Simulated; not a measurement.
`[CH3][SnH2][GaH2]` + ethanol → `CC[O][GaH2]` + `[CH3][SnH3]`  (cleavage of the Ga–Sn bond)

Calculated with an electronic-structure code (gas phase, PBE0-D4/def2-TZVP geometries, no zero-point term in ΔE). CCSD(T)/CBS adds triple-zeta CCSD(T) − MP2 to the extrapolated MP2 energy (def2 sets, frozen cores). DFT in def2-TZVPP. Elements past krypton have def2 core potentials. For Ga, Sn outer-core shells are correlated without core-valence functions, which leaves a few kJ/mol of doubt a bond. Scalar relativity is left out up to krypton. One conformer a species, not always the lowest.

```tsv
species	B2PLYP energy (Eh)
`[CH3][SnH2][GaH2]`	-2180.83856
`CCO`	-154.97662
`CC[O][GaH2]`	-2080.07392
`[CH3][SnH3]`	-255.74700
```

(1) Work out ΔE.

(2) What do rigid-rotor, harmonic-oscillator terms from PBE0-D4/def2-TZVP frequencies (298.15 K, 1 bar) make of the CCSD(T)/CBS value? (An estimate is asked.)

Largest T1 diagnostic among the species: 0.014.

Answers

(1) ΔE = (-2080.07392) + (-255.74700) − (-2180.83856) − (-154.97662) = -0.00574 Eh = -0.16 eV. CCSD(T)/CBS gives -0.10 eV.

(2) The calculation gave: ΔZPE = -0.08 eV, ΔH = -0.20 eV, ΔS = -29 J/(mol·K), ΔG = -0.11 eV. Modes under 50 cm⁻¹ make the entropy rough.

Leaving LDA and LC-ωPBE aside and taking each functional with its dispersion term where it has one, the values, not all of them listed here, spread over 0.27 eV, from B97M-V to HSE06-D4. LDA lies −0.11 eV from PBE without D4. At CCSD(T), def2-SVP lies −0.18 eV from the extrapolated value and def2-TZVPP −0.08 eV. In def2-TZVPP, CCSD(T) changes the Hartree–Fock value by −0.04 eV (the triples alone add −0.02 eV) and MP2 changes it by −0.04 eV.

Wall-clock times of runs on species here (8 to 11 atoms): PBE0-D4/def2-TZVPP single point (4 runs), 0.95 to 6 s each; CCSD(T)/def2-SVP single point (4 runs), 1 to 14 s each; PBE0-D4/def2-TZVP relaxation (4 runs), 4.8 s to 3.3 min each; CCSD(T)/def2-TZVPP single point (4 runs), 12 s to 9.9 min each. They ran on 2 to 4 threads of Arm Neoverse V1 (where recorded). Some hosts were shared, and the program was a development build.
